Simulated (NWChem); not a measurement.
Species: GaNH$_{4}$Cl$_{2}$; SMILES of its parts N.[Cl][GaH][Cl]

```xyz
8

Ga    -0.1409     0.5256     0.0000
H     -0.5914     2.0166     0.0000
Cl     0.7187    -0.3213    -1.8251
Cl     0.7187    -0.3213     1.8251
N     -1.8674    -0.6690     0.0000
H     -2.7594    -0.1737     0.0000
H     -1.8229    -1.2656     0.8288
H     -1.8229    -1.2656    -0.8288
```
Atoms are numbered in this order, from 1.

Program: NWChem. Medium grid unless said otherwise, to which SCAN and Minnesota functionals are sensitive. All runs use the structure optimised with PBE0/def2-SVP. Total energies of different functionals are on different scales.

```tsv
level	energy (Ha)	highest occupied level (eV)	orbital gap (eV)	dipole (D)
B3LYP/def2-SVP	-2902.0585	-7.70	7.53	6.07
PBE/def2-SVP	-2901.2338	-6.61	5.93	6.01
BLYP/def2-SVP	-2902.0002	-6.37	5.68	5.93
TPSS/def2-SVP	-2902.0275	-6.80	6.33	6.10
CAM-B3LYP/def2-SVP	-2902.0973	-9.33	10.37	6.15
B97-2/def2-SVP	-2902.5300	-7.82	7.99	6.17
r2SCAN0/def2-SVP	-2901.8538	-8.31	8.92	6.26
TPSSh/def2-SVP	-2902.0013	-7.36	7.22	6.15
LC-wPBE (HJS exchange hole, range parameter 0.4 per bohr)/def2-SVP	-2901.4146	-10.85	13.26	6.32
M06-2X/def2-SVP	-2901.9326	-9.35	10.22	6.22
```
